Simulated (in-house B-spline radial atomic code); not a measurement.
Values are calculated unless marked as measured or tabulated.
## C6 from the polarisability at imaginary frequency: neutral radium

LDA exchange-only linear response of the closed shell [Rn] 7s2, from a B-spline radial code for spherical atoms; scalar-relativistic (spin-free one-electron X2C), finite nucleus, no spin-orbit coupling; shells from n = 5 respond.

The dispersion coefficient of two like species is C6 = (3/π) ∫ α(iu)² du from 0 to ∞.

```json
{"u (hartree)": "0", "α(iu) (bohr³)": "247.6"}
{"u (hartree)": "0.03", "α(iu) (bohr³)": "226.2"}
{"u (hartree)": "0.07", "α(iu) (bohr³)": "165.4"}
{"u (hartree)": "0.12", "α(iu) (bohr³)": "104.8"}
{"u (hartree)": "0.2", "α(iu) (bohr³)": "57.58"}
{"u (hartree)": "0.3", "α(iu) (bohr³)": "34.48"}
{"u (hartree)": "0.45", "α(iu) (bohr³)": "20.99"}
{"u (hartree)": "0.7", "α(iu) (bohr³)": "12.35"}
{"u (hartree)": "1", "α(iu) (bohr³)": "7.892"}
{"u (hartree)": "1.5", "α(iu) (bohr³)": "4.597"}
{"u (hartree)": "2.5", "α(iu) (bohr³)": "2.257"}
{"u (hartree)": "5", "α(iu) (bohr³)": "0.8003"}
```

Fit one oscillator, α(iu) = α(0)/(1 + u²/ω²), through u = 0.2 and estimate C6.

From α(0)/α(iu) − 1 = 247.6/57.58 − 1 = 3.3001, ω = u/√3.3001 = 0.1101 hartree (3.0 eV). London's formula gives C6 = (3/4) α(0)² ω = 0.75 × 247.6² × 0.1101 = 5062 hartree·bohr⁶, and the oscillator holds f = α(0) ω² = 3.00 electrons, of a sum of oscillator strengths of 31.0.

How does that compare with the full integral?

The program's quadrature over all excitations gives C6 = 4887, so the single oscillator is off by +3.6 %. At the last point the fit gives α = 0.12 against 0.8: higher excitations, and deeper shells where there are any, keep the true curve higher at large u.

Run time: the calculation behind this took 2.1 s of wall time on one thread of Arm Neoverse N1. The host was shared, so the time is rough.
